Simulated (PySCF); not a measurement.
Compound: C6H9O (doublet state).
SMILES with atom numbers: `[CH3:1][O:2][C:3]=[C:4]1[CH2:5][CH2:6][CH2:7]1` (hydrogens: H8, H9, H10 on C1; H11, H12 on C5; H13, H14 on C6; H15, H16 on C7)

Geometry (GFN2-xTB, Å), atoms numbered from 1 in this order:
```
atom  x, y, z in Å
C1     3.1810    0.1323    0.4391
O2     2.0084    0.7550   -0.0450
C3     0.8917    0.5109    0.6491
C4    -0.3335    0.2076    0.3536
C5    -1.5978    0.1071    1.1696
C6    -2.3638   -0.3002   -0.1020
C7    -1.0718   -0.2213   -0.9253
H8     3.0761   -0.9573    0.4450
H9     3.4150    0.4718    1.4536
H10    3.9842    0.4211   -0.2374
H11   -1.9182    1.0456    1.6210
H12   -1.5657   -0.6577    1.9453
H13   -2.8080   -1.2924   -0.0591
H14   -3.1254    0.4140   -0.4070
H15   -0.7243   -1.1663   -1.3397
H16   -1.0555    0.5388   -1.7046
```

The hyperfine couplings belong to this conformer and change with its torsions.

Method: UKS B3LYP, pcH-1 on C H O, non-relativistic, mean-field spin-orbit, GIAO (PySCF 2.14.0). One conformer (not necessarily the lowest) at the GFN2-xTB geometry, without solvent, vibrations or thermal averaging. A GFN2-xTB geometry isn't a minimum of the functional, and hyperfine couplings can be far from their values at a DFT geometry. No stability test was run, so a lower SCF solution isn't excluded.

Computed for the main isotopes (class means, splittings of 0.05 mT or more): g = 2.0025; H15/H16 1H -9.1 MHz (0.33 mT); H11/H12 1H -5.5 MHz (0.20 mT); H8/H9/H10 1H +4.6 MHz (0.16 mT); 36 first-order lines, 1.54 mT wide.

(1) What changes when 1H at H8/H9/H10 is replaced by 2H at all these sites?

(2) Give position and intensity of the satellites from 13C at C3.

(3) Give position and intensity of the satellites from 13C at C7.

Answers

(1) Only the nuclear moment changes in this model. The ratio of g factors is 0.85744/5.58569 = 0.1535, so a goes from +4.6 to +0.7 MHz (0.025 mT). The spin goes from 1/2 to 1, so the 1:3:3:1 quartet becomes a 1:3:6:7:6:3:1 septet. The spectrum then has 63 first-order lines over 1.20 mT, counting the new splitting although it is under 0.05 mT.

(2) a = +344.6 MHz, or 12.30 mT in magnitude, and I = 1/2, so to first order each main line has two satellites, at ±6.15 mT. The isotope's abundance is about 1.07 %, shared among 2 lines, so each has 0.54 % of the main line's intensity. At 340 mT second-order shifts move them to lower field by up to 0.11 mT.

(3) a = +58.7 MHz, or 2.09 mT in magnitude, and I = 1/2, so to first order each main line has two satellites, at ±1.05 mT. The isotope's abundance is about 1.07 %, shared among 2 lines, so each has 0.54 % of the main line's intensity.

Means are taken over nuclei equivalent by connectivity, which assumes that they swap fast. The three 1H nuclei of mean +4.6 MHz run from -2.3 to 8.4 MHz in the frozen geometry. The 1H value of -9.1 MHz is a mean of couplings from -12.5 to -5.7 MHz in this one geometry, not an average over conformers. The 1H value of -5.5 MHz is a mean of couplings from -8.8 to -2.2 MHz in this one geometry, not an average over conformers.

The PySCF run behind this (16 atoms in its input) took 50 s (wall time) on one thread of Arm Neoverse V2, with a peak memory of 0.97 GiB. The host was shared with other jobs, which can slow a run.
